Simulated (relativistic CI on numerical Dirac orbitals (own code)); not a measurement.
# Fr IV: computed level list

Method of calculation: Dirac-Coulomb-Breit CI, orbitals from a KLI potential per configuration, a model potential for QED, valence Slater integrals scaled by 0.85, P86 correlation energy added to each configuration (own radial code, finite nucleus).

CI space (outside the closed core [Xe] 4f14 5d10): 6s²6p⁴, 6s²6p³6d, 6s6p⁵, 6p⁶, 6s²6p³6f, 6s²6p³7s, 6s²6p³5f, 6s6p⁴6d, 6s²6p³7p, 6s²6p³8s, 6s²6p³7d, 6s6p⁴6f, 6s²6p³8p, 6s²6p²5f6d, 6s²6p³9s, 6s²6p³8d, 6s²6p³7f, 6s²6p³5g, 6s²6p³9p, 6s²6p²6d6f, 6s6p⁴7s, 6s6p³7s², 6s6p⁴7p, 6s²6p²5f5g, 6s6p⁴5f, 6p⁵5f, 6s²6p²6d², 6s²6p6d³, 6s²6p6d²6f, 6s²6p6d²7s, 6s²6p5f6d², 6s6p²6d³, 6s²6p²5f², 6s²6p5f²6d, 6s²6p5f²6f, 6s²6p5f²7s, 6s²6p5f³, 6s6p²5f²6d, 6s²6p²7s², 6s²6p6d7s², 6s²6p6f7s², 6s²6p5f7s², 6s6p²6d7s². Double excitations out of closed p, d and f shells are left out; levels of such configurations are missing from the list, as are those of other unlisted configurations, and high levels can miss mixing partners. These lack a partner that the ground configuration has and come out too high: 6s²6p³7p, 6s²6p³8s, 6s²6p³7d, 6s6p⁴6f, 6s²6p³8p.

The lowest level is 6s²6p⁴ ³P2, with 73 % of that term; Hund's rules for 6s²6p⁴ give ³P with J = 2, in agreement.

```csv
No.,Configuration,Term,J,E (eV),%,Landé g,jj configuration (%)
1,6s²6p⁴,³P,2,0.0000,73,1.375,6p3/2^2 (97)
2,6s²6p⁴,¹S,0,1.4399,52,,6p3/2^2 (96)
3,6s²6p⁴,³P,1,4.9917,97,1.501,6p1/2 6p3/2^3 (97)
4,6s²6p⁴,¹D,2,5.7916,72,1.126,6p1/2 6p3/2^3 (96)
5,6s²6p⁴,³P,0,11.5997,51,,6p3/2^4 (94)
6,6p³(2D°)6d,³F°,2,16.2238,28,1.092,6p3/2 6d3/2 (93)
7,6p³(4S°)6d,⁵D°,1,16.4596,38,1.233,6p3/2 6d3/2 (86)
8,6p³(4S°)6d,⁵D°,3,16.4919,34,1.248,6p3/2 6d3/2 (71)
9,6p³(4S°)6d,⁵D°,0,16.6172,46,,6p3/2 6d3/2 (91)
10,6p³(4S°)6d,⁵D°,4,16.8106,43,1.317,6p3/2 6d5/2 (93)
11,6p³(2P°)6d,³P°,2,16.8206,29,1.318,6p3/2 6d5/2 (78)
12,6p³(4S°)7s,³S°,1,17.7851,18,1.218,6p3/2 7s (57)
13,6p³(4S°)7s,⁵S°,2,17.8305,39,1.617,6p3/2 7s (91)
14,6p³(4S°)6d,³D°,3,18.5008,26,1.106,6p3/2 6d5/2 (64)
15,6p³(4S°)6d,³D°,1,19.0963,27,1.125,6p3/2 6d5/2 (46)
16,6s6p⁵,³P°,2,19.4923,49,1.454,6s 6p3/2^3 (49)
17,6p³(2D°)5f,³G,3,20.0279,33,0.985,6p3/2 5f5/2 (93)
18,6p³(4S°)5f,⁵F,4,20.2363,36,1.195,6p3/2 5f5/2 (48)
19,6p³(4S°)6d,³D°,1,20.3165,26,1.107,6p1/2 6p3/2^2 6d3/2 (60)
20,6p³(4S°)5f,⁵F,2,20.5276,42,0.973,6p3/2 5f5/2 (87)
21,6p³(4S°)5f,⁵F,5,20.5657,43,1.255,6p3/2 5f7/2 (91)
22,6p³(4S°)5f,⁵F,1,20.6900,47,0.336,6p3/2 5f5/2 (88)
23,6p³(2P°)5f,³D,3,20.7083,32,1.193,6p3/2 5f7/2 (90)
24,6p³(2D°)6d,¹S°,0,21.0046,38,,6p1/2 6p3/2^2 6d3/2 (84)
25,6p³(2D°)6d,³F°,2,21.0346,46,1.002,6p1/2 6p3/2^2 6d3/2 (92)
26,6p³(2D°)6d,³F°,3,21.2007,51,1.242,6p1/2 6p3/2^2 6d5/2 (60)
27,6p³(2D°)6d,³D°,1,21.3528,58,0.896,6p1/2 6p3/2^2 6d3/2 (64)
28,6p³(4S°)6d,⁵D°,4,21.4310,42,1.249,6p1/2 6p3/2^2 6d5/2 (91)
29,6p³(2D°)6d,³D°,3,21.5396,69,1.179,6p1/2 6p3/2^2 6d3/2 (53)
30,6p³(4S°)5f,³F,4,21.6101,34,1.060,6p3/2 5f7/2 (48)
31,6p³(4S°)5f,³F,2,21.8594,43,0.943,6p3/2 5f7/2 (84)
32,6p³(2D°)6d,³D°,1,21.9735,30,1.045,6p1/2 6p3/2^2 6d5/2 (78)
33,6p³(4S°)7p,⁵P,1,22.0024,28,1.552,6p3/2 7p1/2 (94)
34,6p³(2D°)6d,³F°,4,22.0701,74,1.198,6p1/2 6p3/2^2 6d3/2 (53)
35,6p³(2D°)6d,³P°,0,22.0921,43,,6p1/2 6p3/2^2 6d5/2 (72)
36,6p³(4S°)7p,³P,2,22.1189,26,1.321,6p3/2 7p1/2 (91)
37,6p³(2D°)6d,¹G°,4,22.4107,55,1.068,6p1/2 6p3/2^2 6d5/2 (56)
38,6p³(2D°)6d,³G°,5,22.4321,98,1.200,6p1/2 6p3/2^2 6d5/2 (98)
39,6p³(4S°)7s,⁵S°,2,22.4736,42,1.515,6p1/2 6p3/2^2 7s (85)
40,6p³(2D°)6d,¹D°,2,22.6215,31,0.997,6p1/2 6p3/2^2 6d3/2 (42)
41,6p³(2D°)7s,³D°,1,22.6896,33,1.374,6p1/2 6p3/2^2 7s (60)
42,6p³(2D°)6d,³D°,3,23.1775,60,1.226,6p1/2 6p3/2^2 6d3/2 (63)
43,6p³(4S°)7p,⁵P,3,23.3179,41,1.414,6p3/2 7p3/2 (95)
44,6p³(4S°)7p,³P,1,23.3443,39,1.551,6p3/2 7p3/2 (93)
45,6p³(2D°)7s,³D°,3,23.5125,69,1.278,6p1/2 6p3/2^2 7s (69)
46,6p³(4S°)7p,³P,2,23.6817,42,1.334,6p3/2 7p3/2 (93)
47,6p³(4S°)6d,³D°,2,23.7396,40,1.136,6p1/2 6p3/2^2 6d5/2 (53)
48,6p³(2D°)6d,³S°,1,23.7448,38,1.531,6p1/2 6p3/2^2 7s (35)
49,6p³(2P°)6d,³F°,2,23.9496,36,0.971,6p1/2 6p3/2^2 6d3/2 (58)
50,6p³(2D°)6d,³P°,2,24.0339,23,1.240,6p1/2 6p3/2^2 7s (32)
51,6p³(4S°)7p,³P,0,24.1707,76,,6p3/2 7p3/2 (92)
52,6p³(2P°)6d,¹F°,3,24.3018,29,1.173,6p1/2 6p3/2^2 6d5/2 (75)
53,6p³(4S°)6d,³D°,2,24.5591,29,1.113,6p1/2 6p3/2^2 6d5/2 (52)
54,6p³(2D°)5f,³G,3,24.7002,43,1.008,6p1/2 6p3/2^2 5f5/2 (85)
55,6p³(4S°)5f,⁵F,4,24.7499,43,1.231,6p1/2 6p3/2^2 5f7/2 (85)
56,6p³(2D°)5f,³F,2,24.7808,55,0.822,6p1/2 6p3/2^2 5f5/2 (89)
57,6p³(2D°)6d,¹F°,3,24.8539,45,1.036,6p1/2 6p3/2^2 6d5/2 (65)
58,6p³(2P°)7s,³P°,0,24.8932,95,,6p1/2 6p3/2^2 7s (95)
59,6p³(2P°)7s,³P°,1,24.9816,43,1.205,6p1/2 6p3/2^2 7s (62)
60,6p³(4S°)5f,⁵F,5,25.0486,42,1.196,6p1/2 6p3/2^2 5f7/2 (91)
61,6p³(2P°)6d,³D°,1,25.1122,30,1.035,6p1/2 6p3/2^2 6d3/2 (51)
62,6p³(2D°)5f,¹P,1,25.1325,42,0.581,6p1/2 6p3/2^2 5f5/2 (84)
63,6p³(2D°)5f,³F,4,25.2190,51,1.094,6p1/2 6p3/2^2 5f5/2 (68)
64,6s6p⁵,³P°,1,25.4320,30,1.262,6p1/2 6p3/2^2 6d3/2 (45)
65,6s6p⁵,³P°,0,25.4914,43,,6s 6p1/2 6p3/2^4 (43)
66,6p³(2D°)5f,³D,3,25.5190,45,1.163,6p1/2 6p3/2^2 5f7/2 (50)
67,6p³(2D°)6d,³P°,2,25.7630,40,1.316,6p1/2 6p3/2^2 6d5/2 (71)
68,6p³(2D°)5f,³G,5,25.7823,91,1.191,6p1/2 6p3/2^2 5f7/2 (77)
69,6p³(2D°)5f,³P,2,25.9063,33,1.091,6p1/2 6p3/2^2 5f7/2 (63)
70,6p³(2D°)5f,¹H,5,26.0459,57,1.019,6p1/2 6p3/2^2 5f5/2 (79)
```

Energies count from the lowest computed level; ° marks odd parity. Percentages are summed over parent terms; the parents shown are those of the largest component, closed shells are left out there. Filled j subshells are mostly left out of the jj labels.

The mean weight of the leading LS term, summed over parents, in these 70 levels is 45 %, and that of the leading jj configuration (from the same eigenvectors) 74 %, so jj coupling describes them better and the LS labels are nominal.

Correlation outside the listed configurations is missing or only estimated: errors of thousands of cm⁻¹ between configurations and terms are usual at this charge. Rates and lifetimes follow the computed energies and can be off by large factors. The fine structure of a lone outer electron comes out too small, for d and f at times inverted, and misplaced configurations move strength between like terms.

LS names give the leading component of a level, which can be under half, so a name can repeat, a term be missing and a line seem to break the LS rules.

Timing: the calculation behind this took 23 s (wall time) on one thread of Arm Neoverse V1. The host was shared with other jobs, which can slow a run.
